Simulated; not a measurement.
Values are calculated unless marked as measured or tabulated.
Initial-state core-level shifts of the fermium ion Fm+ when its valence configuration changes from [Rn] 5f12 7s1. Level of theory: scalar-relativistic Kohn-Sham, r2SCAN, spin-polarised, spherical densities, finite nucleus; open shells are filled with parallel spins first (spin-orbit coupling, left out, can overturn this in heavy ions); meta-GGA in the generalised Kohn-Sham scheme; Fermi nuclear charge, rms radius 5.89 fm (estimated from 0.836 A^(1/3) + 0.57 fm) (a radial shooting solver on a logarithmic mesh with Libxc functionals). Shifts are changes of the shell-averaged eigenvalues in eV (positive: less bound); the change of the density at the nucleus, which sets a Mossbauer isomer shift, is in e/bohr^3, on a base of 1.368e+07.

valence	2p	4d	5s	6p	density at nucleus
5f10 7s1 7p2	-18.086	-18.633	-18.431	-11.917	+504
5f9.5 7s1 7p2.5	-22.932	-23.624	-23.318	-14.820	+656
5f12 6d0.5 7s0.5	+0.460	+0.454	+0.460	+0.480	-162
5f10 7s2 7p1	-16.810	-17.355	-17.147	-10.669	+955
5f10 6d2 7s1	-11.509	-12.121	-11.918	-5.780	+449
5f11 6d1 7s1	-5.688	-5.977	-5.906	-3.046	+212
5f11 6d0.5 7s0.5 7p1	-8.096	-8.370	-8.308	-5.402	+28
5f11.5 7s1 7p0.5	-4.310	-4.438	-4.417	-3.038	+101
5f11 6d1.5 7s0.5	-5.060	-5.357	-5.284	-2.434	+21

Time and hardware: 10 timed runs behind this took 0.31 to 0.35 s of wall time each (median 0.33 s), on one thread (processor not recorded).
